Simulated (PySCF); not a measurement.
BeCl2, singlet, geometry from GFN2-xTB (such geometries of metal compounds can be far from the true shape).

Input for PySCF:
```python
from pyscf import gto, scf, solvent

mol = gto.M(
    atom='''
Be    0.00000000    0.00000000    0.00000000
Cl    0.00000000    0.00000000    1.76296703
Cl   -0.00000000   -0.00000000   -1.76296703
''',
    basis='def2-svp',
    verbose=3,
)

mf = scf.RHF(mol)
mf = mf.PCM()
mf.with_solvent.method = 'SS(V)PE'
mf.with_solvent.eps = 1.8819
mf.kernel()
```

Task: What does this run give for the Mulliken (on the basis functions themselves) charges in atom order, number of basis functions, dipole moment, total energy, HOMO energy?

Result: 
- Mulliken (on the basis functions themselves) charges in atom order: Be1 0.60, Cl2 -0.30, Cl3 -0.30
- number of basis functions: 45
- dipole moment: 0.00 D
- total energy: -933.4817 Eh
- HOMO energy: -12.69 eV
